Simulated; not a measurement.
Question: The mean radii <r> (bohr) of the occupied orbitals of an atom or ion are listed with their occupations. Calculated with a radial shooting solver on a logarithmic mesh with Libxc functionals: non-relativistic Kohn-Sham, TPSS, spin-polarised, spherical densities, point nucleus; meta-GGA in the generalised Kohn-Sham scheme.

orbital  occ.      <r>
1s up       1  0.01661
1s down     1  0.01661
2s up       1  0.06941
2s down     1  0.06941
2p up       3  0.05854
2p down     3  0.05854
3s up       1   0.1693
3s down     1   0.1693
3p up       3   0.1603
3p down     3   0.1603
3d up       5   0.1387
3d down     5   0.1386
4s up       1   0.3231
4s down     1   0.3232
4p up       1   0.3175

Name the element and its charge. Open shells, if any, are filled with parallel spins first.

Answer: Z = 91, protactinium, charge +60: Pa60+ in [Ar] 3d10 4s2 4p1. The 1s radius gives Z: for a bare nucleus <r> = 1.5/Z, 0.01648 bohr for Z = 91, and screening makes it slightly larger (0.01661 here). The occupations add up to 31, and the charge is Z minus that.

Time and hardware: the run behind this needed 0.16 s of wall time on one thread (processor not recorded).
